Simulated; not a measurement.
Consider the substitution at a C–C bond: `CC(Br)(Br)Br` + H–F → `FC(Br)(Br)Br` + CH₄.

Gas-phase electronic energies from the program, PBE0-D4/def2-TZVP geometries. CCSD(T)/CBS is the MP2 limit (def2-TZVPP, def2-QZVPP) plus CCSD(T) − MP2 in def2-TZVPP, frozen cores. This one scheme is used for every species. For Br outer-core shells are correlated without core-valence functions, which leaves a few kJ/mol of doubt a bond. Scalar relativity is left out up to krypton.

```tsv
species	CCSD(T)/CBS(def2) energy (Eh)
`CC(Br)(Br)Br`	-7797.85915
H–F	-100.39570
`FC(Br)(Br)Br`	-7857.76616
CH₄	-40.46206
```

(1) Work out ΔE.

Largest T1 diagnostic among the species: 0.009.

Answers

(1) ΔE = (-7857.76616) + (-40.46206) − (-7797.85915) − (-100.39570) = 0.02663 Eh = +69.9 kJ/mol.

From BLYP to BHLYP (50 % exact exchange), in def2-TZVPP and without D4, ΔE moves by +21.0 kJ/mol. Leaving LDA and LC-ωPBE aside and taking each functional with its dispersion term where it has one, the values, not all of them listed here, spread over 27.9 kJ/mol, from BLYP-D4 to PBE-QIDH. LDA lies +7.5 kJ/mol from PBE without D4.

Wall times of runs on species here: PBE0-D4/def2-TZVP vibrational analysis (4 runs), 1.2 s to 2 min each. They ran on 2 to 4 threads of AMD EPYC 7R13 or Arm Neoverse V2 (where recorded), plus one NVIDIA H100 GPU for one of the runs. Some shared hosts and GPUs; development build.
